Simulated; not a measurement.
Results of a calculation; reference values are marked as such.
Ir+, configuration [Kr] 4d10 4f14 5s2 5p5.75 5d7 6s1 6p0.25 (fractional occupations, a model configuration). Code: a radial shooting solver on a logarithmic mesh with Libxc functionals. Model: scalar-relativistic Kohn-Sham, SCAN, spin-polarised, spherical densities, finite nucleus; open shells are filled with parallel spins first (spin-orbit coupling, left out, can overturn this in heavy ions); meta-GGA in the generalised Kohn-Sham scheme; Fermi nuclear charge, rms radius 5.4032 fm.

Unscreened Slater integrals over Kohn-Sham orbitals (eV). They are taken over the spin-up orbitals.

F0(6p,6p): 7.2640
F2(6p,6p): 3.9602
F0(6p,6s): 8.0347
G1(6p,6s): 4.9972
F0(6p,5d): 8.8729
F2(6p,5d): 2.9389
G1(6p,5d): 1.4935
G3(6p,5d): 1.1668
F0(6p,5p): 9.2152
F2(6p,5p): 2.0003
G0(6p,5p): 0.34700
G2(6p,5p): 0.46468
F0(6s,6s): 9.2417
F0(6s,5d): 10.817
G2(6s,5d): 2.7375
F0(6s,5p): 11.452
G1(6s,5p): 0.83403
F0(5d,5d): 15.094
F2(5d,5d): 7.7392
F4(5d,5d): 5.0875
F0(5d,5p): 17.491
F2(5d,5p): 8.4851
G1(5d,5p): 10.082
G3(5d,5p): 6.2215
F0(5p,5p): 21.646
F2(5p,5p): 11.682

Derived for the open shells (J is the average intra-shell exchange parameter used in DFT+U). 5p: J = F2/5 = 2.336 eV. 5d: Racah B = F2/49 - 5 F4/441 = 0.1003 eV, C = 35 F4/441 = 0.4038 eV, C/B = 4.03, F4/F2 = 0.657, J = (F2 + F4)/14 = 0.9162 eV. 6p: J = F2/5 = 0.7920 eV.

Cost: the run behind this took 0.27 s (wall time) on one thread (processor not recorded).
